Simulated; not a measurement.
Reactions of C₂H₉NOSi (`CO[SiH](C)N`).

Computed with an electronic-structure code on PBE0-D4/def2-TZVP structures; ΔE is electronic, products minus reactants. CCSD(T)/CBS adds triple-zeta CCSD(T) − MP2 to the extrapolated MP2 energy (def2 sets, frozen cores). This one scheme is used for every species. def2 core potentials past Kr. For Br, Sn outer-core shells are correlated without core-valence functions, which leaves a few kJ/mol of doubt a bond. Scalar relativity is left out up to krypton. Each species was taken in one conformer, which may not be the lowest.

| reaction | MP2/CBS(def2) (kJ/mol) | CCSD(T)/CBS(def2) (kJ/mol) |
| --- | --- | --- |
| `CO[SiH](C)N` → `CN(C)[SiH2]O` | 59 | 60 |
| `CO[SiH](C)N` + H₂O → `C[SiH](N)O` + CH₃OH | 5 | 4 |
| `CO[SiH](C)N` + `N#CN` → `C[SiH](N)NC#N` + CH₃OH | 29 | 31 |
| `CO[SiH](C)N` + `C[O][SnH]([OH])[Cl]` → `C[O][SnH]([Cl])[O]C` + `C[SiH](N)O` | 0 | 0 |
| `CO[SiH](C)N` + `BC#CC` → `CO[SiH](C)C` + `BC#CN` | 83 | 77 |
| `CO[SiH](C)N` + `[NH2][SnH]([F])[Cl]` → `C[NH][SnH]([F])[Cl]` + `CO[SiH2]N` | 92 | 89 |
| `CO[SiH](C)N` + H–F → `CO[SiH](C)F` + NH₃ | -92 | -95 |
| `CO[SiH](C)N` + `[CH3][Al]([F])[SH]` → `C[S][Al]([CH3])[F]` + `CO[SiH2]N` | 70 | 70 |
| `CO[SiH](C)N` + `BC(C)F` → `BC(F)CC` + `C[SiH](N)O` | -59 | -55 |
| `CO[SiH](C)N` + HBr → `CO[SiH](N)Br` + CH₄ | -119 | -112 |

Largest T1 diagnostic: 0.015, for `BC#CN`.

Wall-clock times of runs on species here (2 to 15 atoms): PBE0-D4/def2-TZVP relaxation (25 runs), 0.76 to 83 s each on 2 to 4 threads, plus one NVIDIA H100 GPU for 5 of the runs; PBE0-D4/def2-TZVP vibrational analysis (18 runs), 0.8 s to 4 min each on 2 to 4 threads. They ran on various AMD EPYC, Arm Neoverse and Intel Xeon processors (where recorded). Some hosts and some GPUs were shared with other jobs. The program was a development build.
